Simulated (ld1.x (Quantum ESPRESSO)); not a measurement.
Plane-wave convergence, TM potential for terbium

| Quantity | Value |
| --- | --- |
| Element | Tb |
| Generator | ld1.x (Quantum ESPRESSO) 7.5 |
| Type | norm-conserving Troullier–Martins (Kleinman–Bylander form) |
| Functional | PBEsol |
| Relativity | scalar-relativistic |
| Frozen core | [Kr] 4d10 5s2 |
| Valence charge | 17 |
| Reference configuration | 4f8.5 5p6 5d0.5 6s2 6p0 |
| Partial waves | 5p (bound): rc 1.60 bohr; 5d (bound): rc 3.70 bohr; 4f (bound): rc 1.10 bohr; 6s (bound): rc 2.55 bohr |
| Local potential | the s channel |
| Core correction | a·sin(br)/r model core inside 1.10 bohr |

The pseudo-atom Hamiltonian at the reference potential is diagonalised in spherical Bessel functions j_l(qr) that vanish at 20 bohr, with q² up to the cutoff. All-electron valence levels (Ry): 5p -1.9413, 6p -0.0924, 5d -0.1395, 4f -0.4366, 6s -0.2944.

How do the lowest levels (Ry) of each channel move with the cutoff, and are there ghosts?

```csv
cutoff (Ry),p #1,p #2,d #1,f #1,f #2,s #1,s #2,Σ f·Δε (mRy)
8,-1.7780,-0.0742,-0.1071,0.0961,0.2089,-0.2866,0.0034,5536.7
25,-1.9141,-0.0754,-0.1394,0.0961,0.2089,-0.2941,0.0019,4688.9
50,-1.9391,-0.0757,-0.1395,0.0961,0.2089,-0.2943,0.0019,4538.7
100,-1.9412,-0.0757,-0.1395,0.0961,0.2088,-0.2944,0.0019,4525.5
180,-1.9413,-0.0757,-0.1395,-0.1715,0.0962,-0.2944,0.0019,2250.5
400,-1.9413,-0.0757,-0.1395,-0.4362,0.0962,-0.2944,0.0019,0.0
```

Result: no extra level below or beside the all-electron valence levels (p, d, f, s tested); 10 mRy is reached at 300 Ry and 1 mRy at over 300 Ry.

Its largest configuration-test error is -757 meV.

Time and hardware: the run behind this needed 2.3 s of wall time on one thread (processor not recorded).
